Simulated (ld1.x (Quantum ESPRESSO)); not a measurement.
**Pseudopotential generation for Tc: RRKJ, PBE, scalar-relativistic.**

Input for ld1.x (Quantum ESPRESSO) 7.5:

```
&input
   title='Tc', zed=43., rel=1, dft='PBE', iswitch=3,
   config='[Kr] 4d5 5s1.75 5p0.25',
   nld=3, rlderiv=1.55, eminld=-7.0, emaxld=5.0, deld=0.02
 /
 &inputp
   pseudotype=2, tm=.false., rho0=0.01, lloc=-1, rcloc=1.10,
   nlcc=.false.,
   file_pseudopw='Tc.UPF', file_wfcaegen='ae.wfc', file_wfcncgen='nc.wfc', file_beta='beta', file_chi='chi'
 /
3
4S  1  0   2.00   0.00  1.35  1.35  0.0
4P  2  1   6.00   0.00  1.40  1.40  0.0
4D  3  2   5.00   0.00  1.40  1.40  0.0
 &test
   configts(1)='4s2 4p6 4d5 5s1.75 5p0.25'
 /
```

Command:

```bash
ld1.x < Tc.in > Tc.out
```

Output (shortened: banner, matrices, multipoles, cross overlaps and the repeated all-electron block are left out):

```
[... start of the log left out ...]
     Message from routine run_pseudo:
     Warning: convergence not achieved
     Computing logarithmic derivative in   1.54121
     Computing the partial wave expansion
     R is outside the sphere for l=    0 j= 0.00
     R is outside the sphere for l=    1 j= 0.00
     R is outside the sphere for l=    2 j= 0.00

     ---------------------- Testing the pseudopotential ----------------------

     Tc
     scalar relativistic calculation

     atomic number is 43.00   valence charge is 15.00
     dft =PBE   lsd =0 sic =0 latt =0  beta=0.20 tr2=1.0E-14
     mesh =1231 r(mesh) = 100.86670 xmin = -7.00 dx = 0.01250

     n l     nl             e AE (Ry)        e PS (Ry)    De AE-PS (Ry)
     1 0     4S   1( 2.00)       -5.42184       -3.85570       -1.56614  !
     2 1     4P   1( 6.00)       -3.36130       -1.82242       -1.53888  !
     3 2     4D   1( 5.00)       -0.51656       -0.00000       -0.51656  !
     2 0     5S   1( 1.75)       -0.38901       -0.00000       -0.38901  !
     3 1     5P   1( 0.25)       -0.11729       -0.00000       -0.11729  !

     eps = 1.4E-03  iter =201

     Etot =   -8571.122333 Ry,   -4285.561166 Ha, -116616.060182 eV
     Etotps =  -149.176306 Ry,     -74.588153 Ha,   -2029.647037 eV

     Ekin =      48.860793 Ry,      24.430397 Ha,     664.784960 eV
     Encl =    -343.673673 Ry,    -171.836836 Ha,   -4675.918523 eV
     Ehrt =     135.787145 Ry,      67.893572 Ha,    1847.478223 eV
     Ecxc =     -17.472657 Ry,      -8.736329 Ha,    -237.727612 eV
     Epseu=      27.322086 Ry,      13.661043 Ha,     371.735915 eV

     ---------------------- End of pseudopotential test ----------------------
```

The run took about 2.6 s on one core of a shared server CPU.
